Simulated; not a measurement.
Cost and result up the ladder for Ag(CO)(SeMe) (C₂H₃AgOSe) (8 atoms). The state is a singlet with charge 0. Geometry: PBE-D4/def2-SVP.

| atom | x (Å) | y (Å) | z (Å) |
| --- | --- | --- | --- |
| Ag1 | -1.122 | 0.955 | 0.476 |
| C2 | -2.328 | 1.083 | 2.072 |
| O3 | -3.003 | 1.130 | 2.998 |
| Se4 | 0.311 | 0.845 | -1.465 |
| C5 | 1.377 | -0.779 | -1.061 |
| H6 | 1.950 | -0.656 | -0.124 |
| H7 | 2.084 | -0.907 | -1.902 |
| H8 | 0.730 | -1.673 | -0.994 |

The program on 4 threads of Arm Neoverse V1 on a shared host. Times are rough, and most runs start from the orbitals of an earlier one. CAM-B3LYP-D4/def2-TZVP serves as the yardstick here, not as an exact answer. Differences are given only for rows in sets of like size (and for xTB, whose basis is part of the method), since another set adds its own error. Binding counts from free atoms at the same level (Ag doublet, C triplet, O triplet, Se triplet, H doublet; other spins of the atoms weren't run), without zero-point energy or a counterpoise term.

In the def2 sets Ag takes a core potential; there is no spin–orbit coupling. B3LYP takes the VWN-RPA correlation. Correlated methods freeze 12 core orbitals; core or outer-core shells of Ag, Se are correlated, in sets that lack core-valence functions. The rows differ in basis, and correlated rows in double-zeta sets carry the largest basis error.

Correlated methods converge slowly with the basis, most of all in double-zeta sets.

```json
{"level": "PBE-D4/def2-SVP", "functions": "120", "wall time": "1.1 s", "binding energy per atom (eV)": "3.98", "difference from CAM-B3LYP-D4/def2-TZVP (eV)": "–", "remarks": "–"}
{"level": "PBE0-D4/def2-SVP", "functions": "120", "wall time": "1.9 s", "binding energy per atom (eV)": "3.82", "difference from CAM-B3LYP-D4/def2-TZVP (eV)": "–", "remarks": "–"}
{"level": "PBE-D4/def2-TZVP", "functions": "199", "wall time": "2.3 s", "binding energy per atom (eV)": "3.95", "difference from CAM-B3LYP-D4/def2-TZVP (eV)": "0.17", "remarks": "–"}
{"level": "HF/def2-TZVP", "functions": "199", "wall time": "2.7 s", "binding energy per atom (eV)": "2.53", "difference from CAM-B3LYP-D4/def2-TZVP (eV)": "-1.24", "remarks": "–"}
{"level": "MP2/def2-TZVP", "functions": "199", "wall time": "2.7 s", "binding energy per atom (eV)": "3.81", "difference from CAM-B3LYP-D4/def2-TZVP (eV)": "0.04", "remarks": "test for broken spin undecided"}
{"level": "B3LYP-D4/def2-TZVP", "functions": "199", "wall time": "3.2 s", "binding energy per atom (eV)": "3.77", "difference from CAM-B3LYP-D4/def2-TZVP (eV)": "-0.01", "remarks": "–"}
{"level": "CAM-B3LYP-D4/def2-TZVP", "functions": "199", "wall time": "3.6 s", "binding energy per atom (eV)": "3.77", "difference from CAM-B3LYP-D4/def2-TZVP (eV)": "0.00", "remarks": "–"}
{"level": "PBE0-D4/def2-TZVP (with forces)", "functions": "199", "wall time": "4.4 s", "binding energy per atom (eV)": "3.79", "difference from CAM-B3LYP-D4/def2-TZVP (eV)": "0.02", "remarks": "–"}
{"level": "r2SCAN-D4/def2-TZVP", "functions": "199", "wall time": "4.9 s", "binding energy per atom (eV)": "3.84", "difference from CAM-B3LYP-D4/def2-TZVP (eV)": "0.06", "remarks": "–"}
{"level": "r2SCAN0-D4/def2-TZVP", "functions": "199", "wall time": "6 s", "binding energy per atom (eV)": "3.70", "difference from CAM-B3LYP-D4/def2-TZVP (eV)": "-0.07", "remarks": "–"}
{"level": "B97M-V/def2-TZVP", "functions": "199", "wall time": "9.5 s", "binding energy per atom (eV)": "3.78", "difference from CAM-B3LYP-D4/def2-TZVP (eV)": "0.01", "remarks": "–"}
{"level": "CCSD(T)/def2-SVP", "functions": "120", "wall time": "25 s", "binding energy per atom (eV)": "3.62", "difference from CAM-B3LYP-D4/def2-TZVP (eV)": "–", "remarks": "–"}
```
